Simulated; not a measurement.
Reactions of C2H6BFSi, SMILES `BC=C(F)[SiH3]`.

Program: an electronic-structure code. Geometries: PBE0-D4/def2-TZVP. ΔE: electronic, gas phase. CBS: MP2 limit from def2 TZ/QZ plus the TZ coupled-cluster correction, frozen cores. This one scheme is used for every species. Double bonds are as drawn, so ΔE can hold a change between cis and trans. Functionals use def2-TZVPP. For Ga, Ge outer-core shells are correlated without core-valence functions, which leaves a few kJ/mol of doubt a bond. Scalar relativity is left out up to krypton. Each species was taken in one conformer, which may not be the lowest.

| reaction | r2SCAN-D4 (kJ/mol) |
| --- | --- |
| `B/C=C(\F)[SiH3]` + `C[NH][ZnH]` → `B[N](C)[ZnH]` + `C=C(F)[SiH3]` | -133 |
| `B/C=C(\F)[SiH3]` + `O[SiH3]` → `BO[SiH3]` + `C=C(F)[SiH3]` | -107 |
| `B/C=C(\F)[SiH3]` + NH₃ → `B/C=C(/N)F` + SiH₄ | -29 |
| `B/C=C(\F)[SiH3]` + `[OH][GaH2]` → `B[O][GaH2]` + `C=C(F)[SiH3]` | -104 |
| `B/C=C(\F)[SiH3]` + `[OH][GeH3]` → `B[O][GeH3]` + `C=C(F)[SiH3]` | -115 |
| `B/C=C(\F)[SiH3]` + `[CH3][AlH][OH]` → `B[O][AlH][CH3]` + `C=C(F)[SiH3]` | -112 |
| `B/C=C(\F)[SiH3]` + `C/N=C/Cl` → `[SiH3]/N=C/Cl` + `B/C=C(/C)F` | -108 |
| `B/C=C(\F)[SiH3]` + `C[SiH](C)[NH][AlH2]` → `C[SiH]([SiH3])[NH][AlH2]` + `B/C=C(/C)F` | 2 |
| `B/C=C(\F)[SiH3]` + `CC#CC=S` → `[SiH3]C#CC=S` + `B/C=C(/C)F` | -50 |

(1) Give the CCSD(T)/CBS values in the same order. (Best estimate.)

Largest T1 diagnostic: 0.016, for `[SiH3]C#CC=S`.

Results:

(1) Computed: -137, -112, -6, -106, -119, -115, -102, 11, -51 kJ/mol.

Wall times of runs on species here (4 to 15 atoms): PBE0-D4/def2-TZVPP single point (22 runs), 0.4 to 6.5 s each on 2 to 4 threads, plus one NVIDIA H100 GPU for one of the runs; PBE0-D4/def2-TZVP vibrational analysis (18 runs), 7.5 s to 5.1 min each on 2 to 4 threads. They ran on various AMD EPYC, Arm Neoverse and Intel Xeon processors (where recorded). Some hosts and some GPUs were shared, and the program was a development build.
